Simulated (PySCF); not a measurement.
PySCF input file for In(Cl)2(Me)(SH2) (CH5Cl2InS), SMILES S.[Cl][In]([CH3])[Cl] (of its parts, which are bonded in the computed structure), neutral, multiplicity 1, TDA-M06-2X/def2-SVPD. Geometry: B3LYP-D3(BJ)/def2-SVP. The structure was generated by enumeration; whether it is a known compound was not checked. The def2 effective core potentials stand for the cores of In; spin–orbit coupling is left out.

```python
import numpy as np
from pyscf import gto, scf, dft, tdscf

mol = gto.M(
    atom='''
    In    0.23405378    0.20769176   -0.35383864
    Cl    0.65052829    1.83852489    1.32458715
    Cl    1.17256112   -1.90897429    0.28923300
    C    -0.24980371    0.66303442   -2.40813970
    H     0.64439363    1.06850491   -2.90130349
    H    -1.05414052    1.41095901   -2.42820291
    H    -0.56916944   -0.25591001   -2.91811926
    S    -2.25003969   -0.74749732    0.72972917
    H    -2.54502293   -1.52597251   -0.33874691
    H    -1.43775822   -1.69508684    1.26269455
    ''',
    basis='def2-SVPD',
    ecp={'In': 'def2-svp'},
    charge=0,
    spin=0,
    max_memory=1600,
    verbose=4,
)
mf = dft.RKS(mol, xc='m06-2x').density_fit(auxbasis='def2-universal-jkfit')
mf.grids.level = 4
mf.conv_tol = 1e-9
mf.max_cycle = 100
mf.kernel()
mf.grids = dft.Grids(mol).set(level=2).build(with_non0tab=True)  # coarser grid for the response kernel
td = tdscf.TDA(mf)
td.singlet = True
td.nstates = 10
td.conv_tol = 1e-4
td.positive_eig_threshold = 1e-6
td.kernel(x0=td.get_init_guess(mf, 15))
td.analyze()
tt = tdscf.TDA(mf)
tt.singlet = False
tt.nstates = 4
tt.conv_tol = 1e-4
tt.positive_eig_threshold = 1e-6
tt.kernel(x0=tt.get_init_guess(mf, 9))
tt.analyze(verbose=3)
```

Program output:

```
PySCF version 2.14.0

[INPUT] verbose = 4
[INPUT] num. atoms = 10
[INPUT] num. electrons = 82
[INPUT] charge = 0
[INPUT] spin (= nelec alpha-beta = 2S) = 0
[INPUT] symmetry False subgroup None
[INPUT] Mole.unit = angstrom
[INPUT] Symbol           X                Y                Z      unit          X                Y                Z       unit  Magmom
[INPUT]  1 In     0.234053780000   0.207691760000  -0.353838640000 AA    0.442297542619   0.392480544729  -0.668658121889 Bohr   0.0
[INPUT]  2 Cl     0.650528290000   1.838524890000   1.324587150000 AA    1.229320304382   3.474308515296   2.503106941618 Bohr   0.0
[INPUT]  3 Cl     1.172561120000  -1.908974290000   0.289233000000 AA    2.215819381113  -3.607438586936   0.546571156186 Bohr   0.0
[INPUT]  4 C     -0.249803710000   0.663034420000  -2.408139700000 AA   -0.472060596800   1.252953464960  -4.550724502692 Bohr   0.0
[INPUT]  5 H      0.644393630000   1.068504910000  -2.901303490000 AA    1.217727477114   2.019181642653  -5.482669000345 Bohr   0.0
[INPUT]  6 H     -1.054140520000   1.410959010000  -2.428202910000 AA   -1.992036879607   2.666326101887  -4.588638474772 Bohr   0.0
[INPUT]  7 H     -0.569169440000  -0.255910010000  -2.918119260000 AA   -1.075574360072  -0.483599831435  -5.514446200218 Bohr   0.0
[INPUT]  8 S     -2.250039690000  -0.747497320000   0.729729170000 AA   -4.251958783501  -1.412565213646   1.378988276406 Bohr   0.0
[INPUT]  9 H     -2.545022930000  -1.525972510000  -0.338746910000 AA   -4.809396318438  -2.883670117515  -0.640138885443 Bohr   0.0
[INPUT] 10 H     -1.437758220000  -1.695086840000   1.262694550000 AA   -2.716969269142  -3.203249884954   2.386146878481 Bohr   0.0

nuclear repulsion = 477.399255245888
number of shells = 73
number of NR pGTOs = 282
number of NR cGTOs = 173
basis = def2-SVPD
ecp = {'In': 'def2-svp'}


******** <class 'pyscf.df.df_jk.DFRKS'> ********
method = DFRKS
initial guess = minao
damping factor = 0
level_shift factor = 0
DIIS = <class 'pyscf.scf.diis.CDIIS'>
diis_start_cycle = 1
diis_space = 8
diis_damp = 0
SCF conv_tol = 1e-09
SCF conv_tol_grad = None
SCF max_cycles = 100
direct_scf = False
XC library pyscf.dft.libxc version 7.1.2
    S. Lehtola, C. Steigemann, M. J. T. Oliveira, and M. A. L. Marques,  SoftwareX 7, 1–5 (2018)
XC functionals = m06-2x
    Y. Zhao and D. G. Truhlar,  Theor. Chem. Acc. 120, 215 (2008)
    Y. Zhao and D. G. Truhlar,  Theor. Chem. Acc. 120, 215 (2008)
radial grids:
    Treutler-Ahlrichs [JCP 102, 346 (1995); DOI:10.1063/1.469408] (M4) radial grids

becke partition: Becke, JCP 88, 2547 (1988); DOI:10.1063/1.454033
pruning grids: <function nwchem_prune>
grids dens level: 4
symmetrized grids: False
atomic radii adjust function: <function treutler_atomic_radii_adjust>
small_rho_cutoff = 0
Set gradient conv threshold to 3.16228e-05
Initial guess from minao.
tot grids = 225352
******** <class 'pyscf.df.df.DF'> ********
auxbasis = def2-universal-jkfit
init E= -1527.69485866163
  HOMO = -0.610216465734547  LUMO = -0.509098220945671  gap/eV = 2.75157
cycle= 1 E= -1548.35007288398  delta_E= -20.7  |g|= 1.99  |ddm|= 14.2
  HOMO = -0.0924930708038021  LUMO = -0.0569295657326108  gap/eV = 0.96773
cycle= 2 E= -1548.5504391867  delta_E= -0.2  |g|=    2  |ddm|= 8.39
  HOMO = -0.320372952041549  LUMO = -0.0329495135594124  gap/eV = 7.82119
cycle= 3 E= -1549.4017076693  delta_E= -0.851  |g|= 0.0896  |ddm|= 2.77
  HOMO = -0.349173873490389  LUMO = -0.0300164764736863  gap/eV = 8.68472
cycle= 4 E= -1549.4042692106  delta_E= -0.00256  |g|= 0.0499  |ddm|= 0.327
  HOMO = -0.345710134304532  LUMO = -0.0283390809267599  gap/eV = 8.63611
cycle= 5 E= -1549.40500006261  delta_E= -0.000731  |g|= 0.00924  |ddm|= 0.0911
  HOMO = -0.345394562217318  LUMO = -0.0277434842148209  gap/eV = 8.64373
cycle= 6 E= -1549.4050313579  delta_E= -3.13e-05  |g|= 0.00252  |ddm|= 0.022
  HOMO = -0.345441771736175  LUMO = -0.0277808845833939  gap/eV = 8.64399
cycle= 7 E= -1549.40503385027  delta_E= -2.49e-06  |g|= 0.000542  |ddm|= 0.00554
  HOMO = -0.345461028791856  LUMO = -0.0277872314982658  gap/eV = 8.64434
cycle= 8 E= -1549.40503398274  delta_E= -1.32e-07  |g|= 0.000199  |ddm|= 0.00165
  HOMO = -0.345486678119711  LUMO = -0.0277913047713518  gap/eV = 8.64493
cycle= 9 E= -1549.40503399524  delta_E= -1.25e-08  |g|= 6.95e-05  |ddm|= 0.000389
  HOMO = -0.345481724835539  LUMO = -0.0277885912157773  gap/eV = 8.64487
cycle= 10 E= -1549.4050339969  delta_E= -1.66e-09  |g|= 1.6e-05  |ddm|= 0.00014
  HOMO = -0.345482064295474  LUMO = -0.0277884219840257  gap/eV = 8.64488
cycle= 11 E= -1549.405033997  delta_E= -9.96e-11  |g|= 3.98e-06  |ddm|= 3.27e-05
  HOMO = -0.345482359966098  LUMO = -0.0277887810034265  gap/eV = 8.64488
Extra cycle  E= -1549.405033997  delta_E= -3.18e-12  |g|= 2.75e-06  |ddm|= 1.3e-05
converged SCF energy = -1549.405033997
tot grids = 87352
Overwritten attributes  positive_eig_threshold  of <class 'pyscf.tdscf.rks.TDA'>


******** <class 'pyscf.tdscf.rks.TDA'> for <class 'pyscf.df.df_jk.DFRKS'> ********
nstates = 10 singlet
deg_eia_thresh = 1.000e-03
wfnsym = None
conv_tol = 0.0001
eigh lindep = 1e-12
eigh level_shift = 0
eigh max_cycle = 100


Excitation energies (eV)
[6.24288728 6.30577968 6.38171893 6.45115432 6.57823846 6.79604803
 6.97073746 7.21350545 7.25697862 7.35732905]

** Singlet excitation energies and oscillator strengths **
Excited State   1:      6.24289 eV    198.60 nm  f=0.1271
      37 -> 42       -0.12156
      40 -> 42        0.40454
      40 -> 43        0.17622
      40 -> 44       -0.11130
      41 -> 42       -0.41174
      41 -> 43       -0.13821
Excited State   2:      6.30578 eV    196.62 nm  f=0.1186
      37 -> 42       -0.10967
      38 -> 42        0.14573
      39 -> 44       -0.11144
      40 -> 42       -0.41001
      40 -> 43       -0.16594
      40 -> 44        0.12119
      41 -> 42       -0.36112
      41 -> 43       -0.11396
      41 -> 44        0.10631
Excited State   3:      6.38172 eV    194.28 nm  f=0.0244
      38 -> 42        0.55851
      38 -> 43        0.24580
      38 -> 44       -0.15314
      38 -> 45        0.10455
      38 -> 48       -0.10121
      41 -> 42        0.16798
Excited State   4:      6.45115 eV    192.19 nm  f=0.0786
      35 -> 45        0.13425
      39 -> 42       -0.46496
      39 -> 43       -0.12672
      39 -> 44        0.29598
      41 -> 42       -0.11504
      41 -> 44       -0.10575
      41 -> 45       -0.13796
Excited State   5:      6.57824 eV    188.48 nm  f=0.0224
      35 -> 42        0.12043
      35 -> 44       -0.18739
      35 -> 45       -0.13023
      36 -> 44        0.12086
      39 -> 42       -0.33046
      39 -> 43       -0.19136
      39 -> 44       -0.12901
      39 -> 45       -0.26132
      39 -> 46        0.12378
      41 -> 43        0.16505
      41 -> 44        0.24784
Excited State   6:      6.79605 eV    182.44 nm  f=0.1021
      39 -> 42        0.10991
      39 -> 44        0.11916
      41 -> 42       -0.17790
      41 -> 43        0.51329
      41 -> 44        0.17870
      41 -> 45       -0.28970
Excited State   7:      6.97074 eV    177.86 nm  f=0.0318
      35 -> 42        0.10073
      37 -> 42        0.34050
      39 -> 43       -0.22742
      41 -> 42       -0.23807
      41 -> 43        0.12401
      41 -> 44       -0.36853
      41 -> 45        0.22091
Excited State   8:      7.21351 eV    171.88 nm  f=0.0010
      40 -> 43        0.46403
      40 -> 44        0.38079
      40 -> 45       -0.28706
      40 -> 48       -0.10247
Excited State   9:      7.25698 eV    170.85 nm  f=0.1165
      35 -> 42        0.21662
      36 -> 42       -0.10441
      37 -> 42       -0.33942
      37 -> 43       -0.16413
      38 -> 43        0.10743
      39 -> 42        0.20300
      39 -> 43       -0.26076
      39 -> 44        0.18550
      39 -> 45       -0.11157
      41 -> 42        0.14799
      41 -> 46        0.10481
Excited State  10:      7.35733 eV    168.52 nm  f=0.0350
      35 -> 42       -0.11772
      35 -> 43       -0.10990
      36 -> 42       -0.33643
      38 -> 43       -0.38269
      38 -> 44       -0.26234
      38 -> 45        0.21435

** Transition electric dipole moments (AU) **
state          X           Y           Z        Dip. S.      Osc.
  1        -0.0661      0.5914     -0.6905      0.8310      0.1271
  2         0.2147     -0.0540     -0.8478      0.7677      0.1186
  3         0.1496     -0.0065      0.3651      0.1558      0.0244
  4        -0.6152     -0.1330     -0.3185      0.4975      0.0786
  5        -0.3247     -0.1055      0.1493      0.1388      0.0224
  6         0.6343      0.2310     -0.3967      0.6131      0.1021
  7        -0.0572      0.1406     -0.4040      0.1862      0.0318
  8         0.0039      0.0073     -0.0736      0.0055      0.0010
  9         0.5007     -0.0353      0.6350      0.6552      0.1165
 10         0.2035     -0.3850     -0.0667      0.1941      0.0350

WARN: ECP detected. Skipping calculation of transition velocity and magnetic dipole moments, which have not yet been implemented.



******** <class 'pyscf.tdscf.rks.TDA'> for <class 'pyscf.df.df_jk.DFRKS'> ********
nstates = 4 triplet
deg_eia_thresh = 1.000e-03
wfnsym = None
conv_tol = 0.0001
eigh lindep = 1e-12
eigh level_shift = 0
eigh max_cycle = 100


Excitation energies (eV)
[5.3281585  5.90940057 6.04485696 6.10644571]

** Triplet excitation energies and oscillator strengths **
Excited State   1:      5.32816 eV    232.70 nm  f=0.0000
Excited State   2:      5.90940 eV    209.81 nm  f=0.0000
Excited State   3:      6.04486 eV    205.11 nm  f=0.0000
Excited State   4:      6.10645 eV    203.04 nm  f=0.0000
```

Self-consistency was reached.

Cost: very roughly 10 core-minutes.
